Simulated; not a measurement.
Reactions of C$_{11}$H$_{24}$, SMILES `CCCCCCCCCCC`.

Calculated with an electronic-structure code (gas phase, PBE0-D4/def2-TZVP geometries, no zero-point term in ΔE). CCSD(T)/CBS is the MP2 limit (def2-TZVPP, def2-QZVPP) plus CCSD(T) − MP2 in def2-TZVPP, frozen cores. This one scheme is used for every species. Functionals use def2-TZVPP. Each species was taken in one conformer, which may not be the lowest.

```csv
reaction,ωB97M-V (kJ/mol),PBE-D4 (kJ/mol),CCSD(T)/CBS(def2) (kJ/mol)
`CCCCCCCCCCC` + `CCC` → `CCCCCCCCCCCC` + `CC`,3,4,4
`CCCCCCCCCCC` + `C#N` → `CCCCC#N` + `CCCCCCC`,-42,-49,-38
`CCCCCCCCCCC` + NH₃ → `CCCCN` + `CCCCCCC`,33,30,37
`CCCCCCCCCCC` + H₂S → `CCCCCS` + `CCCCCC`,9,4,11
`CCCCCCCCCCC` + HCl → `CCCCCCl` + `CCCCCC`,14,9,16
`CCCCCCCCCCC` + H₂O → `CCCCCCCCO` + `CCC`,49,45,57
`CCCCCCCCCCC` + `[OH][AlH2]` → `CC[O][AlH2]` + `CCCCCCCCC`,51,48,57
`CCCCCCCCCCC` + H₂O → `CCCCCCCCCCO` + CH₄,34,33,42
`CCCCCCCCCCC` + `CC(C)C` → `CCCCCC(C)C` + `CCCCCCC`,0,-1,-1
`CCCCCCCCCCC` + CH₃SH → `CCCCSC` + `CCCCCCC`,-3,-10,-3
```

Largest T1 diagnostic: 0.014, for `C#N`.

Wall times of runs on species here: CCSD(T)/def2-TZVPP single point (25 runs), 0.25 s to 6.1 min each. They ran on 2 to 11 threads of AMD EPYC 7R13 or Intel Xeon 6975P-C (where recorded), plus one NVIDIA H100 GPU for 12 of the runs. Some shared hosts and GPUs; development build.
